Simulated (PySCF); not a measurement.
**Unknown compound**

The spectra below were simulated for a compound C5H11NO2Si.

1H NMR (600 MHz, computed): δ 8.32 (s, 1H), 5.85 (q, 1H), 5.10 (s, 3H), 2.12 (s, 3H), 1.56 (d, 3H).

13C{1H} NMR (computed): δ 189.0 (C), 166.3 (CH), 77.7 (CH), 25.1 (CH3), 20.7 (CH3).

Computed data (PySCF): GIAO PBE0/pcSseg-1 shieldings, GFN2-xTB geometry. Non-relativistic, one averaged value for each set of equivalent atoms, gas phase, one conformer.

Shifts are taken against calculated references (same method and geometry level): 1H (σ = 31.72 ppm), 13C (σ = 186.93 ppm) against TMS.

Problem. Which of these isomers gave the spectra?
A. CO[C@@H]1[C@@H]([SiH3])[C@H]1C(N)=O
B. CO[SiH](C#CCN)OC
C. C/C(=N\[SiH3])[C@H](C)OC=O
D. C=CO[Si@@H](O)[C@@H]1CCN1

Solution. C. 

Rings plus π bonds: 2 (no ring in the answer). 5 carbon signals for 5 carbons: no two carbons are equivalent. Carbon types of the structure: 1 × C, 2 × CH, 2 × CH3, leaving 3 H on heteroatoms. δC 189.0: C=N carbon. δC 166.3: ester carbonyl carbon; lone-pair donation from the attached heteroatom keeps it upfield of a ketone carbonyl. δC 77.7: sp3 CH bonded to O; pulled downfield by the heteroatom. δC 25.1, 20.7: methyl carbon; saturated and bonded to C and H only. δH 5.85: hydrogen on an sp3 CH bonded to O; its carbon carries O, which withdraws density.

The others: C=CO[Si@@H](O)[C@@H]1CCN1 would give 9 signals for carbon-bound and other non-exchanging H, not 5; CO[SiH](C#CCN)OC would give 4 carbon signals, not 5; CO[C@@H]1[C@@H]([SiH3])[C@H]1C(N)=O has carbons computed at 177.5, 73.7, 61.0, 25.7, 12.5, with a different DEPT pattern.

Shifts are as computed. Against solution values, carbons near 30 ppm lie about +3 ppm off and those near 130 ppm about +5 ppm. Of 1211 compounds with measured shifts, 218 miss one by over three times the rms of a fit or turn the order of signals round; such compounds aren't used in these exercises. No couplings were computed; multiplicities are counted from neighbouring protons, with m where these are inequivalent, close in shift, in a saturated or five-membered ring or joined by F or P, and br s for small geminal =CH2 splittings.

Timing: 4 timed runs behind this (PBE0/pcSseg-1 NMR shielding; inputs of 20 atoms) took 36 to 77 s of wall time each, on one thread of various Arm Neoverse and Intel Xeon processors. The hosts were shared with other jobs, which can slow a run.
